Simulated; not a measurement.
Reactions of CH6BFOSi, SMILES `B[Si](C)(O)F`.

Calculated with an electronic-structure code (gas phase, PBE0-D4/def2-TZVP geometries, no zero-point term in ΔE). CCSD(T)/CBS is the MP2 limit (def2-TZVPP, def2-QZVPP) plus CCSD(T) − MP2 in def2-TZVPP, frozen cores. This one scheme is used for every species. Functionals use def2-TZVPP. Open shells (•) are unrestricted, without spin–orbit coupling. def2 core potentials past Kr. For Br, Sb outer-core shells are correlated without core-valence functions, which leaves a few kJ/mol of doubt a bond. Scalar relativity is left out up to krypton. Each species was taken in one conformer, which may not be the lowest.

| reaction | CCSD(T)/CBS(def2) (kJ/mol) |
| --- | --- |
| `B[Si](C)(O)F` → `BF` + `C[Si]O` | 169 |
| `B[Si](C)(O)F` + SiH₄ → `B[Si](C)(F)[SiH3]` + H₂O | 111 |
| `B[Si](C)(O)F` + H₂ → `B[SiH](O)F` + CH₄ | -16 |
| `B[Si](C)(O)F` + `[SiH3]N[SiH3]` → `BN([SiH3])[SiH3]` + `C[SiH](O)F` | -160 |
| `B[Si](C)(O)F` + NH₃ → `B[Si](C)(N)F` + H₂O | 38 |
| `B[Si](C)(O)F` → `BC` + `O[Si]F` | 110 |
| `B[Si](C)(O)F` + H–F → `B[Si](O)(F)F` + CH₄ | -162 |
| `B[Si](C)(O)F` → `[BH2]`• + `C[Si](O)F`• | ? |
| `B[Si](C)(O)F` + `[NH2][SbH][OH]` → `C[O][SbH][NH2]` + `B[SiH](O)F` | ? |
| `B[Si](C)(O)F` + `O[Si](F)(F)Br` → `BO[Si](F)(F)Br` + `C[SiH](O)F` | ? |

Fill in the missing values. (Best estimate.)

The program gave: `B[Si](C)(O)F` → `[BH2]`• + `C[Si](O)F`•: +383.0 kJ/mol; `B[Si](C)(O)F` + `[NH2][SbH][OH]` → `C[O][SbH][NH2]` + `B[SiH](O)F`: +103.7 kJ/mol; `B[Si](C)(O)F` + `O[Si](F)(F)Br` → `BO[Si](F)(F)Br` + `C[SiH](O)F`: -166.5 kJ/mol.

Largest T1 diagnostic: 0.015, for `O[Si]F`.

Wall times of runs on species here (2 to 13 atoms): PBE0-D4/def2-TZVPP single point (24 runs), 0.05 to 4.5 s each; MP2/def2-QZVPP single point (12 runs), 9 to 33 s each; PBE0-D4/def2-TZVP relaxation (24 runs), 0.15 s to 4.7 min each; PBE0-D4/def2-TZVP vibrational analysis (21 runs), 0.15 s to 3.5 min each. They ran on 2 to 4 threads of various AMD EPYC and Arm Neoverse processors (where recorded). Some hosts were shared, so the times are rough. The program was a development build.
